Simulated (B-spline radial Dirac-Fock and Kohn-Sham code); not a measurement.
**Relativistic shifts of the levels of Rf⁵⁹⁺**

System: rutherfordium as Rf⁵⁹⁺ in the configuration 1s2 2s2 2p6 3s2 3p6 3d10 4s2 4p6 4d9 (predicted ground configuration).

Both columns are ΔSCF binding energies of the configuration average from a B-spline atomic structure program: non-relativistic Hartree-Fock with a point nucleus, and Dirac-Fock with a finite nucleus and the Coulomb interaction alone, averaged over the two j levels with weights 2j+1.

```
shell  Hartree-Fock (eV)  Dirac-Fock (eV)  shift (eV)  shift (%)
   1s           133500.2         161233.0   +27732.80     +20.77
   2s            26544.5          34429.8    +7885.25     +29.71
   2p            25852.8          28637.7    +2784.87     +10.77
   3s             9289.1          11437.8    +2148.68     +23.13
   3p             8953.6           9814.5     +860.84      +9.61
   4s             4409.0           5151.5     +742.44     +16.84
   4p             4246.0           4559.8     +313.73      +7.39
   4d             3954.7           3988.0      +33.29      +0.84
```

Relativity binds 1s, 2s, 2p, 3s, 3p, 4s, 4p, 4d more strongly, among those listed most of all 2s in relative terms.

Values without a named source are computed, but for edge energies of neutral atoms, which are taken from tables.
